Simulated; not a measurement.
The same path of FH + H4Sn (7 atoms, charge 0, multiplicity 1) was run twice with different band settings. Lost on the way: Sn1–H2, F6–H7. Made: Sn1–F6, H2–H7.

Level of theory: RKS PBE-D4/def2-SVP.

Relaxed end points:

```xyz
7
Properties=species:S:1:pos:R:3
Sn 0.187 0.000 -0.119
H 0.074 0.000 1.622
H 1.874 0.000 -0.491
H -0.555 1.424 -0.730
H -0.555 -1.424 -0.730
F -2.510 0.000 1.488
H -1.657 0.000 1.888
```

```xyz
7
Properties=species:S:1:pos:R:3
Sn -0.278 0.000 -0.771
H -0.479 0.000 3.498
H 1.261 0.000 0.007
H -0.605 1.443 -1.656
H -0.605 -1.443 -1.656
F -1.600 0.000 0.694
H -0.836 0.000 2.814
```

Common settings: movable images 5; climbing image yes; spring 5.0 eV/Å²; start path through a guess of the saddle point; force threshold 0.05 eV/Å; iteration limit 60; end points relaxed.

| run | optimiser |
| --- | --- |
| 1 | quadratic models (default) |
| 2 | fire |

Q: What does each run give, and how far can it be trusted?

A: Run 1: converged after 8 iterations, highest image 0.938 eV above the first end. A vibrational analysis at the climbing image gives 2 clearly imaginary modes (936i, 153i cm⁻¹): a point of higher order, so a lower path passes nearby.
Run 2: converged after 37 iterations, highest image 0.938 eV above the first end. Another band between the same ends (5 images) ends at a top of the same energy, where a vibrational analysis finds 2 clearly imaginary modes.
The orbitals stay closed-shell, which can raise the energy where a bond breaks towards radicals; this wasn't checked here.

Wall-clock times: PBE-D4/def2-SVP relaxation (2 runs, 7 atoms), 7.5 to 16 s each; PBE-D4/def2-SVP vibrational analysis, 20 s; PBE-D4/def2-SVP path search (2 runs, 7 atoms), 51 s to 3.4 min each. They ran on one thread of Arm Neoverse V2. The times give a sense of scale, and aren't a controlled comparison. The hosts were shared with other jobs. The program was a development build.
